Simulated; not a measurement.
All-electron atom: Lv I in [Rn] 5f14 6d10 7s2 7p4 (a chosen configuration; the ground configuration is not known). Calculated with a radial shooting solver on a logarithmic mesh with Libxc functionals: scalar-relativistic Kohn-Sham, BP86, spin-polarised, spherical densities, finite nucleus; open shells are filled with parallel spins first (spin-orbit coupling, left out, can overturn this in heavy ions); Fermi nuclear charge, rms radius 6.12 fm (estimated from 0.836 A^(1/3) + 0.57 fm).

Normalised radial functions P(r) = r R(r), r in bohr:

r           7p up  7p down
0.001829   0.0057   0.0057
0.002518   0.0091   0.0091
0.003468   0.0143   0.0142
0.004776   0.0220   0.0220
0.006524   0.0327   0.0326
0.008985   0.0470   0.0469
0.01237    0.0633   0.0632
0.01704    0.0768   0.0766
0.02347    0.0775   0.0773
0.03232    0.0518   0.0517
0.0445    -0.0075  -0.0075
0.06129   -0.0800  -0.0798
0.0844    -0.1037  -0.1035
0.1162    -0.0197  -0.0196
0.1601     0.1167   0.1164
0.2204     0.1151   0.1147
0.3035    -0.0866  -0.0865
0.418     -0.1969  -0.1963
0.5757     0.0311   0.0314
0.7928     0.2962   0.2954
1.083      0.1786   0.1764
1.492     -0.2515  -0.2536
2.054     -0.5956  -0.5912
2.829     -0.6363  -0.6260
3.895     -0.4442  -0.4449
5.364     -0.2080  -0.2218
7.387     -0.0609  -0.0728
10.17     -0.0104  -0.0148

7p up: eigenvalue -5.766 eV, 5 radial nodes at r = 0.0430, 0.122, 0.269, 0.559, 1.25 bohr, <r> = 3.02 bohr, 90 % of the charge inside 4.49 bohr. 7p down: eigenvalue -4.734 eV, 5 radial nodes at r = 0.0430, 0.122, 0.269, 0.559, 1.25 bohr, <r> = 3.07 bohr, 90 % of the charge inside 4.62 bohr.

Time and hardware: the run behind this took 0.49 s of wall time on one thread (processor not recorded).
